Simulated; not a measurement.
Coupled-cluster diagnostics for WO2(CH3)2 (C2H6O2W).

Geometry of the singlet (PBE0-D4/def2-SVP):

```xyz
11

W     0.1821   -0.1830   -0.7426
O     1.6154   -0.9583   -1.2355
O    -0.7976    0.1382   -2.0974
C     0.6918    1.6517    0.1602
H     1.2527    2.3108   -0.5218
H     1.3213    1.4635    1.0481
H    -0.2262    2.1817    0.4698
C    -0.8657   -1.4773    0.5487
H    -1.7949   -0.9863    0.8888
H    -0.2380   -1.7170    1.4251
H    -1.1409   -2.4242    0.0567
```

In the def2 sets W takes a core potential; there is no spin–orbit coupling. Correlated methods freeze 4 core orbitals; core or outer-core shells of W are correlated, in sets that lack core-valence functions.

**Question.** Estimate the CCSD(T) correlation energy, the shares of MP2 and (T), T1 and the reference's ⟨S²⟩ for: charge 0, singlet, own geometry in def2-TZVP; and the rough time on 4 threads of Intel Xeon 6975P-C on a shared host.

**Answer.** 
```tsv
state	basis	correlation (eV)	MP2 share (%)	(T) share (%)	T1	⟨S²⟩ (pure)	wall time
charge 0, singlet, own geometry	def2-TZVP	-35.612	97.9	5.2	0.021	0.00 (0.00)	32 s
```
Customary marks for T1 are 0.02 (closed shells), 0.045 (open shells) and about 0.05 (3d metals). T1 exceeds 0.02 in 1 of 1 rows and 0.045 in 0; the higher it lies, the less the single-reference result can be trusted.
